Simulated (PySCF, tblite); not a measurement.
C₅H₁₃O₂P.
Cartesian coordinates in Å at the GFN2-xTB level; atoms count from 1:
```xyz
21
C5H13O2P angstrom
C      2.6578    1.2024   -0.4482
O      1.5828    0.6140    0.2392
C      1.5180   -0.7838    0.0881
C      0.1321   -1.1893    0.5422
P     -1.0333   -0.1708   -0.4760
C     -2.6294   -1.0623   -0.2817
C     -1.3234    1.4168    0.3887
O     -0.6226   -0.0424   -1.8796
H      2.6095    2.2717   -0.2510
H      2.5777    1.0249   -1.5264
H      3.6175    0.8093   -0.0909
H      1.6371   -1.0496   -0.9718
H      2.3150   -1.2761    0.6689
H     -0.0061   -0.9875    1.6024
H     -0.0502   -2.2461    0.3434
H     -3.4016   -0.4845   -0.7849
H     -2.8969   -1.2052    0.7604
H     -2.5431   -2.0262   -0.7785
H     -1.6104    1.2592    1.4232
H     -0.4177    2.0122    0.3385
H     -2.1219    1.9303   -0.1447
```

Method used: PBE0/pcSseg-1 in PySCF (dipole) on a GFN2-xTB geometry, gas phase.

Take the most abundant isotopes and a rigid rotor. The values belong to one conformer with, in the numbering `[CH3:1][O:2][CH2:3][CH2:4][P:5]([CH3:6])([CH3:7])=[O:8]`, C1–O2–C3–C4 -164°, O2–C3–C4–P5 55°, C3–C4–P5–C6 163°.

Question: What are A, B and C (cm⁻¹)?

Answer: Ia = 173.40, Ib = 452.34, Ic = 483.50 u·Å²; 505379 MHz·u·Å²/I gives 2914, 1117 and 1045 MHz, that is A = 0.09722, B = 0.03727, C = 0.03487 cm⁻¹.

Question: What kind of rotor is it?

Answer: A near-prolate asymmetric top; Ray's κ = -0.923.

Question: What does the inertial defect say?

Answer: Not planar: Δ = Ic − Ia − Ib = -142.24 u·Å². For a rigid frame Δ = −2 Σ m c², so Σ m c² = 71.12 u·Å² lies off the ab plane: 13.26 from hydrogen and 57.86 from heavier atoms. The atom farthest from that plane is 2.04 Å away.

Question: Where do the levels up to J = 2 lie, in MHz?

Answer: Above 0(0,0):
J = 1: 1(0,1) 2163, 1(1,1) 3960, 1(1,0) 4032
J = 2: 2(0,2) 6485, 2(1,2) 8213, 2(1,1) 8429, 2(2,1) 13820, 2(2,0) 13822
Those of J = 1 are B + C, A + C and A + B.

Question: Which lines would a microwave search look for?

Answer: The dipole components are |μa| = 0.22 D, |μb| = 1.25 D, |μc| = 2.82 D. The squared components, which scale the intensities, stand as 0.01 : 0.20 : 1.00 (a : b : c). Some lines, for components of 0.1 D or more:

```json
{"type": "b", "branch": "Q", "J(Ka,Kc)": "5(1,4) ← 5(0,5)", "MHz": "2431", "lower level (cm⁻¹)": "1.080"}
{"type": "b", "branch": "R", "J(Ka,Kc)": "2(0,2) ← 1(1,1)", "MHz": "2526", "lower level (cm⁻¹)": "0.132"}
{"type": "a", "branch": "R", "J(Ka,Kc)": "2(1,2) ← 1(1,1)", "MHz": "4253", "lower level (cm⁻¹)": "0.132"}
{"type": "a", "branch": "R", "J(Ka,Kc)": "2(1,1) ← 1(1,0)", "MHz": "4397", "lower level (cm⁻¹)": "0.134"}
{"type": "c", "branch": "Q", "J(Ka,Kc)": "3(2,2) ← 3(1,2)", "MHz": "5285", "lower level (cm⁻¹)": "0.501"}
{"type": "b", "branch": "Q", "J(Ka,Kc)": "3(2,2) ← 3(1,3)", "MHz": "5717", "lower level (cm⁻¹)": "0.487"}
{"type": "b", "branch": "Q", "J(Ka,Kc)": "4(2,3) ← 4(1,4)", "MHz": "5863", "lower level (cm⁻¹)": "0.770"}
{"type": "a", "branch": "R", "J(Ka,Kc)": "4(1,4) ← 3(1,3)", "MHz": "8502", "lower level (cm⁻¹)": "0.487"}
{"type": "c", "branch": "R", "J(Ka,Kc)": "3(1,2) ← 2(0,2)", "MHz": "8538", "lower level (cm⁻¹)": "0.216"}
{"type": "c", "branch": "Q", "J(Ka,Kc)": "5(3,3) ← 5(2,3)", "MHz": "9111", "lower level (cm⁻¹)": "1.329"}
{"type": "c", "branch": "Q", "J(Ka,Kc)": "4(3,2) ← 4(2,2)", "MHz": "9141", "lower level (cm⁻¹)": "0.967"}
{"type": "b", "branch": "Q", "J(Ka,Kc)": "4(3,2) ← 4(2,3)", "MHz": "9173", "lower level (cm⁻¹)": "0.966"}
{"type": "b", "branch": "Q", "J(Ka,Kc)": "5(3,3) ← 5(2,4)", "MHz": "9185", "lower level (cm⁻¹)": "1.326"}
{"type": "b", "branch": "R", "J(Ka,Kc)": "4(1,4) ← 3(0,3)", "MHz": "10128", "lower level (cm⁻¹)": "0.432"}
{"type": "a", "branch": "R", "J(Ka,Kc)": "5(0,5) ← 4(0,4)", "MHz": "10771", "lower level (cm⁻¹)": "0.720"}
{"type": "a", "branch": "R", "J(Ka,Kc)": "5(2,3) ← 4(2,2)", "MHz": "10850", "lower level (cm⁻¹)": "0.967"}
{"type": "b", "branch": "R", "J(Ka,Kc)": "3(2,2) ← 2(1,1)", "MHz": "11879", "lower level (cm⁻¹)": "0.281"}
{"type": "c", "branch": "R", "J(Ka,Kc)": "3(2,2) ← 2(1,2)", "MHz": "12095", "lower level (cm⁻¹)": "0.274"}
{"type": "c", "branch": "R", "J(Ka,Kc)": "3(3,1) ← 2(2,1)", "MHz": "15655", "lower level (cm⁻¹)": "0.461"}
{"type": "b", "branch": "R", "J(Ka,Kc)": "5(2,4) ← 4(1,3)", "MHz": "15951", "lower level (cm⁻¹)": "0.794"}
{"type": "c", "branch": "R", "J(Ka,Kc)": "5(2,3) ← 4(1,3)", "MHz": "16025", "lower level (cm⁻¹)": "0.794"}
{"type": "b", "branch": "R", "J(Ka,Kc)": "5(3,3) ← 4(2,2)", "MHz": "19961", "lower level (cm⁻¹)": "0.967"}
```

Question: Estimate the classical rotational partition function at 10 K, 298.15 K and 500 K.

Answer: Point group C1, symmetry number σ = 1; q = (√π/σ)·√((kT/h)³/(ABC)), k/h = 20836.6 MHz/K: 2890 at 10 K, 470000 at 298.15 K, 1020000 at 500 K.

Its GFN2-xTB frequencies are all real (lowest 39 cm⁻¹). These are rigid-rotor constants of the computed structure; measured ground-state constants (B0) also hold zero-point vibration. A rigid rotor knows nothing of internal rotation, which can split or shift real lines.

Wall-clock times with 21 atoms in the input: PBE0/pcSseg-1 NMR shielding in PySCF, 19 s, on one thread of AMD EPYC 9R45. The hosts were shared with other jobs.
